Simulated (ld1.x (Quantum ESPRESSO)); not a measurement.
**How hard is this Hg (Z = 80) ultrasoft potential?**

| Quantity | Value |
| --- | --- |
| Element | mercury (Hg) |
| Generator | ld1.x (Quantum ESPRESSO) 7.5 |
| Type | ultrasoft |
| Functional | PBE |
| Relativity | fully relativistic |
| Frozen core | [Xe] 4f14 |
| Valence charge | 12 |
| Reference configuration | 5d10 6s1 6p0 (charge +1) |
| Partial waves | 6s (bound): rcut 1.75, rcutus 2.25 bohr; 6s channel at -0.3 Ry: rcut 1.75, rcutus 2.25 bohr; 6p (bound, empty): rcut 1.90, rcutus 2.50 bohr; 6p channel at 0.4 Ry: rcut 1.90, rcutus 2.50 bohr; 5d (bound): rcut 1.50, rcutus 1.90 bohr; 5d channel at 0.5 Ry: rcut 1.50, rcutus 1.90 bohr |
| Local potential | all-electron potential smoothed inside 2.30 bohr (lloc = -1) |
| Core correction | Bessel-smoothed model core inside 1.25 bohr |
| Augmentation charge | built from norm-conserving waves at rcut, not smoothed further |

Open shells are filled in proportion to 2j + 1 (rel_dist='average').

The pseudo-atom Hamiltonian at the reference potential is diagonalised in spherical Bessel functions j_l(qr) that vanish at 20 bohr, with q² up to the cutoff. All-electron valence levels (Ry): 6s -1.0818, 6p1/2 -0.6140, 6p3/2 -0.5254, 5d3/2 -1.4690, 5d5/2 -1.3314.

Problem. How do the lowest levels (Ry) of each channel move with the cutoff, and are there ghosts?

Solution.

```json
{"cutoff (Ry)": "8", "s #1": "-1.0815", "p1/2 #1": "-0.6140", "p1/2 #2": "-0.1632", "p3/2 #1": "-0.5251", "d3/2 #1": "-0.8985", "d5/2 #1": "-0.7880", "f #1": "-0.0507", "f #2": "0.0451", "Σ f·Δε (mRy)": "5543.7"}
{"cutoff (Ry)": "10", "s #1": "-1.0816", "p1/2 #1": "-0.6140", "p1/2 #2": "-0.1632", "p3/2 #1": "-0.5254", "d3/2 #1": "-1.1009", "d5/2 #1": "-0.9708", "f #1": "-0.0507", "f #2": "0.0451", "Σ f·Δε (mRy)": "3636.8"}
{"cutoff (Ry)": "15", "s #1": "-1.0818", "p1/2 #1": "-0.6140", "p1/2 #2": "-0.1632", "p3/2 #1": "-0.5254", "d3/2 #1": "-1.3505", "d5/2 #1": "-1.2107", "f #1": "-0.0507", "f #2": "0.0450", "Σ f·Δε (mRy)": "1198.9"}
{"cutoff (Ry)": "18", "s #1": "-1.0819", "p1/2 #1": "-0.6140", "p1/2 #2": "-0.1632", "p3/2 #1": "-0.5254", "d3/2 #1": "-1.4283", "d5/2 #1": "-1.2898", "f #1": "-0.0507", "f #2": "0.0450", "Σ f·Δε (mRy)": "413.0"}
{"cutoff (Ry)": "21", "s #1": "-1.0819", "p1/2 #1": "-0.6140", "p1/2 #2": "-0.1632", "p3/2 #1": "-0.5254", "d3/2 #1": "-1.4516", "d5/2 #1": "-1.3140", "f #1": "-0.0507", "f #2": "0.0450", "Σ f·Δε (mRy)": "174.4"}
{"cutoff (Ry)": "30", "s #1": "-1.0819", "p1/2 #1": "-0.6141", "p1/2 #2": "-0.1632", "p3/2 #1": "-0.5255", "d3/2 #1": "-1.4680", "d5/2 #1": "-1.3304", "f #1": "-0.0507", "f #2": "0.0450", "Σ f·Δε (mRy)": "10.2"}
{"cutoff (Ry)": "35", "s #1": "-1.0819", "p1/2 #1": "-0.6141", "p1/2 #2": "-0.1632", "p3/2 #1": "-0.5255", "d3/2 #1": "-1.4685", "d5/2 #1": "-1.3308", "f #1": "-0.0507", "f #2": "0.0450", "Σ f·Δε (mRy)": "6.4"}
{"cutoff (Ry)": "40", "s #1": "-1.0819", "p1/2 #1": "-0.6141", "p1/2 #2": "-0.1632", "p3/2 #1": "-0.5255", "d3/2 #1": "-1.4686", "d5/2 #1": "-1.3310", "f #1": "-0.0507", "f #2": "0.0450", "Σ f·Δε (mRy)": "4.6"}
{"cutoff (Ry)": "45", "s #1": "-1.0819", "p1/2 #1": "-0.6141", "p1/2 #2": "-0.1632", "p3/2 #1": "-0.5255", "d3/2 #1": "-1.4688", "d5/2 #1": "-1.3312", "f #1": "-0.0507", "f #2": "0.0450", "Σ f·Δε (mRy)": "2.4"}
{"cutoff (Ry)": "55", "s #1": "-1.0819", "p1/2 #1": "-0.6141", "p1/2 #2": "-0.1632", "p3/2 #1": "-0.5255", "d3/2 #1": "-1.4690", "d5/2 #1": "-1.3314", "f #1": "-0.0507", "f #2": "0.0450", "Σ f·Δε (mRy)": "0.7"}
{"cutoff (Ry)": "60", "s #1": "-1.0819", "p1/2 #1": "-0.6141", "p1/2 #2": "-0.1632", "p3/2 #1": "-0.5255", "d3/2 #1": "-1.4690", "d5/2 #1": "-1.3314", "f #1": "-0.0507", "f #2": "0.0450", "Σ f·Δε (mRy)": "0.7"}
{"cutoff (Ry)": "400", "s #1": "-1.0819", "p1/2 #1": "-0.6141", "p1/2 #2": "-0.1632", "p3/2 #1": "-0.5255", "d3/2 #1": "-1.4691", "d5/2 #1": "-1.3314", "f #1": "-0.0507", "f #2": "0.0450", "Σ f·Δε (mRy)": "0.0"}
```

Result: no extra level below or beside the all-electron valence levels (s, p1/2, p3/2, d3/2, d5/2, f tested); 10 mRy is reached at 35 Ry and 1 mRy at 50 Ry.

Cost: the calculation behind this took 3.7 s on one thread (processor not recorded).
